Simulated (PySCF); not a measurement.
## Substituent effects on chemical shifts

Parent skeleton `[BH3-:1][NH2+:2][CH3:3]`; one hydrogen on atom 2 is replaced by X. Hydrogens on one atom are averaged.

PySCF 2.14 calculation with coordinates at the PBE0-D3(BJ)/def2-SVP level and shieldings: GIAO PBE0/pcSseg-1; gas phase, fast rotation and ring inversion assumed for equivalent nuclei, a single conformation, non-relativistic.

Shifts are taken against calculated references (same method and geometry level): BF3·OEt2 for ¹¹B (σref 100.73); ¹⁵N (σref 265.67) vs NH3; TMS for ¹³C (σref 184.41) and ¹H (σref 31.27).

Parent (X = H): B1 -21.1, N2 49.3, C3 35.6, H(B1) 2.10, H(C3) 2.46 ppm. Effects are Δδ = δ(X) − δ(H), positive for deshielding.

Problem. Give Δδ (ppm) for X = allyl, cPr, CH3.

Solution. 
```csv
X,SMILES,B1,N2,C3,H(B1),H(C3)
allyl,[BH3-][N@H+](C)CC=C,+4.9,+22.8,+4.0,-0.01,-0.04
cPr,[BH3-][N@@H+](C)C1CC1,+2.7,+25.4,+7.6,+0.00,+0.01
CH3,[BH3-][NH+](C)C,+4.3,+5.1,+9.3,-0.05,-0.06
```

Problem. Which position responds most, and to which substituents?

Solution. N2: from +5.1 ppm with CH3 to +25.4 ppm with cPr.

Experimental scales use liquid or dissolved standards, which lie at an offset from isolated NH3 (liquid NH3: subtract about 20 ppm).

Timing: 4 timed runs behind this (PBE0/pcSseg-1 NMR shielding; inputs of 11 to 18 atoms) needed 4.3 to 23 s of wall time each, on one thread of Arm Neoverse V2 (where recorded). Some hosts were shared with other jobs, which can slow a run.
